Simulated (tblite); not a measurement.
Species: C₂H₆O₃SSi₂.
Bonds: O1–C2 (double), C2–C3, C3–O4 (double), C3–Si5, Si5–S6, S6–Si7, Si7–O8. Hydrogens: H9 on C2; H10, H11 on Si5; H12, H13 on Si7; H14 on O8.

The geometry is computed with GFN2-xTB (gas phase).

Give the optimised bond lengths and angles.

| bond | length (pm) |
| --- | --- |
| O1=C2 | 120.1 |
| C2–C3 | 146.9 |
| C3=O4 | 121.2 |
| C3–Si5 | 195.6 |
| Si5–S6 | 210.7 |
| S6–Si7 | 221.7 |
| Si7–O8 | 159.7 |
| C2–H9 | 111.6 |
| Si5–H10, Si5–H11 | 145.3 |
| Si7–H12, Si7–H13 | 145.1 |
| O8–H14 | 97.6 |

Bonds in one row agree within 1 pm and their mean is given. A selection of angles:
| angle | degrees |
| --- | --- |
| O1–C2–C3 | 128.1 |
| O1–C2–H9 | 121.8 |
| C3–C2–H9 | 109.3 |
| C2–C3–O4 | 128.1 |
| C2–C3–Si5 | 110.7 |
| O4–C3–Si5 | 121.0 |
| C3–Si5–S6 | 106.0 |
| C3–Si5–H10 | 103.7 |
| C3–Si5–H11 | 109.2 |
| S6–Si5–H10 | 115.1 |
| S6–Si5–H11 | 107.1 |
| H10–Si5–H11 | 115.3 |
| Si5–S6–Si7 | 105.1 |
| S6–Si7–O8 | 109.8 |
| S6–Si7–H12 | 105.4 |
| S6–Si7–H13 | 101.1 |
| O8–Si7–H12 | 107.2 |
| O8–Si7–H13 | 115.3 |
| H12–Si7–H13 | 117.3 |
| Si7–O8–H14 | 125.2 |

Dihedral angles: O1–C2–C3–O4 -104° (anticlinal); C2–C3–Si5–S6 117° (anticlinal); C3–Si5–S6–Si7 73° (synclinal); Si5–S6–Si7–O8 -28° (synperiplanar); H14–O8–Si7–S6 -26° (synperiplanar). The mirror-image conformer, all signs reversed, is as good.

H14 on O8 lies 1.76 Å from O4, 6 bonds away (angle at H 161°; Bondi radii sum to 2.72 Å): the geometry of an intramolecular hydrogen bond. O8 (silanol oxygen) is bent (angle 125.2°). Si7 (oxygen-bound silicon) is distorted tetrahedral (angles from 101.1° to 117.3°). Of the pairs four or more bonds apart, those above aside, O4···O8 is among the closest relative to their van der Waals radii: 2.70 Å, 89 % of the sum of Bondi's values. The 2 S–Si bonds span 2.107 Å (Si5–S6, drawn single) to 2.217 Å (S6–Si7, drawn single), a spread of 0.110 Å. Si5 (SiH2 silicon) is distorted tetrahedral (angles from 103.7° to 115.3°). S6 (sulfur bonded to 2 Si) is bent (angle 105.1°).

Point group: C1 (no symmetry element, even within 0.4 Å). Its GFN2-xTB frequencies are all real (lowest 26 cm⁻¹). One conformer, not necessarily the lowest (O1–C2–C3–O4 -104°, C2–C3–Si5–S6 117°, C3–Si5–S6–Si7 73°, Si5–S6–Si7–O8 -28°, S6–Si7–O8–H -26°). 3 starts were optimised and ended at 0.00, 0.99 and 5.52 kcal/mol (GFN2-xTB); the lowest of these is shown.

Time: 2.7 s wall. Hardware: an Arm Neoverse N1 with one thread, no GPU, shared host. This is the geometry optimisation.
